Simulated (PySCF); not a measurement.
CH6B3N3O.
Atom-mapped SMILES: `[O:1]=[CH:2][N:3]1[BH:4][NH:5][BH:6][NH:7][BH:8]1`

Lines to be assigned: B 1s: 196.26 (area 2), 196.31 (area 1) eV; C 1s: 294.00 eV; N 1s: 405.15 (area 2), 405.30 (area 1) eV; O 1s: 537.56 eV.

Computed with PySCF 2.14.0, delta-SCF UKS SCAN, pcX-2 on the ionised atom, pcseg-1 elsewhere, spin-free X2C. One conformer (not necessarily the lowest) at the PBE0-D3(BJ)/def2-SVP geometry, without solvent, vibrations or thermal averaging.

Task: Which nitrogen gives which N 1s line?

Result: 405.15 eV: N5/N7 (boron-bound nitrogen); 405.30 eV: N3 (amide nitrogen). The 2 N 1s values lie within 0.15 eV of each other; Gaussian lines of 0.5 eV full width would blend them into one maximum.

Bonded neighbours of each site: O1: C (double bond); C2: O (double bond), N and H; N3: C and 2 B; B4/B8: 2 N and H; N5/N7: H and 2 B; B6: 2 N and H.

Task: Which effective nuclear charge Zeff reproduces each element's mean 1s value in the hydrogen-like formula E = 13.606 eV × Zeff²?

Result: B (Z = 5): mean 196.3 eV, Zeff = 3.80, Z − Zeff = 1.20; C (Z = 6): mean 294.0 eV, Zeff = 4.65, Z − Zeff = 1.35; N (Z = 7): mean 405.2 eV, Zeff = 5.46, Z − Zeff = 1.54; O (Z = 8): mean 537.6 eV, Zeff = 6.29, Z − Zeff = 1.71. Means run over the listed sites, weighted by atom count.

Topologically equivalent atoms share the value of their first member; where this conformer doesn't relate them by symmetry, their own values could differ.

On one thread of an Intel Xeon at 2.50 GHz, no GPU, shared host with 64 logical CPUs at a one-minute load of 63, this took 2.2 min of wall time and 0.60 GiB of memory at its peak.
